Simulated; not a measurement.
Results of a calculation; reference values are marked as such.
Charge is removed step by step from the 5f (averaged over the sub-levels emptied) level of neutral meitnerium, starting from [Rn] 5f14 6d7 7s2. Code: a radial shooting solver on a logarithmic mesh with Libxc functionals. Model: Dirac Kohn-Sham, PBE, spin-unpolarised, spherical densities, point nucleus; open shells are shared between the two j in proportion to 2j + 1.

| removed (e) | E - E(0) (eV) | eigenvalue (eV) | E minus straight line (eV) |
|---|---|---|---|
| 0 | 0.000 | -49.087 | 0.000 |
| 0.1 | 4.985 | -50.622 | -0.727 |
| 0.2 | 10.125 | -52.185 | -1.299 |
| 0.3 | 15.423 | -53.774 | -1.714 |
| 0.4 | 20.881 | -55.388 | -1.969 |
| 0.5 | 26.501 | -57.027 | -2.060 |
| 0.6 | 32.287 | -58.688 | -1.987 |
| 0.7 | 38.240 | -60.372 | -1.747 |
| 0.8 | 44.362 | -62.077 | -1.337 |
| 0.9 | 50.656 | -63.804 | -0.755 |
| 1 | 57.123 | -65.550 | 0.000 |

Removing the whole electron costs 57.123 eV by Delta-SCF, against 49.087 eV from minus the eigenvalue at the starting occupation. Slater's transition state (half an electron removed) gives 57.027 eV. Integrating minus the eigenvalue over the occupation (Janak's theorem) gives 57.123 eV. The mean slope of the eigenvalue, de/dn, is 16.5 eV per electron.

Timing: 11 timed runs behind this took 0.29 to 0.31 s of wall time each (median 0.31 s), on one thread of Arm Neoverse N1. The hosts were shared with other jobs, which can slow a run.
